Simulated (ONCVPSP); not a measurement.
germanium (Ge) ONCV: all-electron and pseudo phase curves

```
Element                 : germanium (Ge)
Generator               : ONCVPSP 4.0.1
Type                    : optimised norm-conserving Vanderbilt (ONCV)
Functional              : BLYP
Relativity              : non-relativistic
Frozen core             : [Ar]
Valence charge          : 14
Reference configuration : 3d10 4s2 4p2
Partial waves           : 4s: rc 1.70 bohr, ncon 3, nbas 7, qcut 4.4 1/bohr, 2 projectors, debl 1.1 Ha; 4p: rc 2.20 bohr, ncon 4, nbas 7, qcut 3.1 1/bohr, 1 projector; 3d: rc 0.75 bohr, ncon 3, nbas 8, qcut 16.9 1/bohr, 2 projectors, debl 0.45 Ha
Local potential         : polynomial inside 0.65 bohr (lpopt 5, dvloc0 3 Ha)
Core correction         : none
```

In the d channel the program set the typed energies aside and used -1.103, 0.250 Ha.

The phase is arctan(r·R′/R) of the radial function R(r), unwrapped; energies in Ha, scanned from -3 to 5 Ha. A pole is an energy at which the radial function vanishes at the test radius. The pseudo phase is shifted by a multiple of π to meet the all-electron one at the reference energy, and phase errors are pseudo minus all-electron; the curves can meet again beyond the range given. Levels narrower than the energy grid can be missing from the lists of poles. n/a: not evaluated, since a narrow level or a reset projector energy made the automatic matching unsafe.

```
channel  radius (bohr)  reference energy (Ha)  poles, all-electron  poles, pseudo  unbroken range about the reference energy with phases within 0.05 rad  phase error 1 Ha above the reference energy (rad)
      s           1.72                  -0.42                 2.31           2.30                                                              below 4.2                                             +0.000
      p           2.23                  -0.14                 1.15           1.13                                                                    n/a                                                n/a
      d           0.76                  -1.10                 3.38           3.38                                                        the whole range                                             -0.000
```

Note: ghosts flagged at negative energy: s at -292.9 eV, p at -58.5 eV; no localised positive-energy state flagged. A true bound ghost makes a file unfit for plane-wave use.

Phases in the p channel:

```tsv
E (Ha)	all-electron	pseudo
-2.98	1.325	4.463
-2.54	1.293	4.429
-2.10	1.248	1.287
-1.66	1.175	1.179
-1.22	1.039	1.040
-0.78	0.697	0.697
-0.34	-0.313	-0.313
0.10	-1.131	-1.131
0.54	-1.403	-1.404
0.98	-1.533	-1.537
1.42	-1.623	-1.632
1.86	-1.711	-1.732
2.30	-1.832	-1.897
2.74	-2.091	-2.408
3.18	-3.024	-3.894
3.62	-4.118	-4.385
4.06	-4.415	-4.534
4.50	-4.532	-4.609
4.94	-4.596	-4.657
```

Timing: the ONCVPSP run behind this needed 2.5 s (wall time) on one thread (processor not recorded).
